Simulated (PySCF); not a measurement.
Compound: C₆H₉O (doublet state).
Z-matrix (Å and degrees, GFN2-xTB geometry), rows numbered from 1:
```
C 
C   1  1.2965
C   2  1.5103  1  124.68
O   3  1.2010  2  123.68  1    -0.58
C   3  1.5119  2  112.25  1   179.33
C   5  1.5259  3  112.32  2   179.02
C   6  1.5228  5  111.43  3  -179.91
H   1  1.0672  2  135.59  3     0.05
H   2  1.0825  1  121.79  3   179.92
H   5  1.0936  3  108.17  2    56.94
H   5  1.0939  3  107.96  2   -58.94
H   6  1.0913  5  109.04  3    58.53
H   6  1.0915  5  108.94  3   -58.41
H   7  1.0869  6  110.31  5   179.87
H   7  1.0881  6  110.72  5    59.99
H   7  1.0882  6  110.72  5   -60.22
```

The hyperfine couplings belong to this conformer and change with its torsions.

The species is `[H]/[C]=C\C(=O)CCC` [radical].

The calculation used UKS B3LYP, pcH-1 on C H O, non-relativistic, mean-field spin-orbit, GIAO in PySCF 2.14.0. Geometry: GFN2-xTB, one conformer, isolated molecule. A GFN2-xTB geometry isn't a minimum of the functional, and hyperfine couplings can be far from their values at a DFT geometry. No stability test was run, so a lower SCF solution isn't excluded.

**Question.** The isotropic 13C couplings are +331.8, +72.0, -20.2, +7.9, +1.5 MHz. Assign them to C1; C2; C3; C5; C7.

**Answer.** 
| site | a_iso (MHz) | ρ(0) (bohr⁻³) | position | distance from C1 (Å) | spin population | largest \|T\| (MHz) |
| --- | --- | --- | --- | --- | --- | --- |
| C1 | +331.8 | +0.2951 | largest spin population | 0.00 | +1.04 | 140.9 |
| C2 | -20.2 | -0.0180 | 1 bond from C1 | 1.30 | -0.17 | 19.7 |
| C3 | +72.0 | +0.0640 | 2 bonds from C1 | 2.49 | +0.07 | 15.7 |
| C5 | +7.9 | +0.0070 | 3 bonds from C1 | 3.75 | +0.02 | 4.4 |
| C7 | +1.5 | +0.0013 | 5 bonds from C1 | 6.25 | 0.00 | 0.4 |

ρ(0) is the spin density at the nucleus and T the dipolar tensor; entries for several nuclei are means. The Mulliken spin populations are largest on C1 (+1.04), C2 (-0.17) and C3 (+0.07). No atom but C1 exceeds +0.15.

The spin density at the nucleus, in bohr⁻³, is negative for C2 (-0.0180) and O4 (-0.0024), for instance. A restricted open-shell determinant has no negative spin density anywhere; here it arises because α and β orbitals differ (spin polarisation).

Class means assume fast exchange of nuclei equivalent by connectivity; if that motion is slow, each nucleus keeps its own coupling.

The PySCF run behind this (16 atoms in its input) took 60 s of wall time on one thread of Arm Neoverse V2, with a peak memory of 1.1 GiB. The host was shared, so the time is rough.
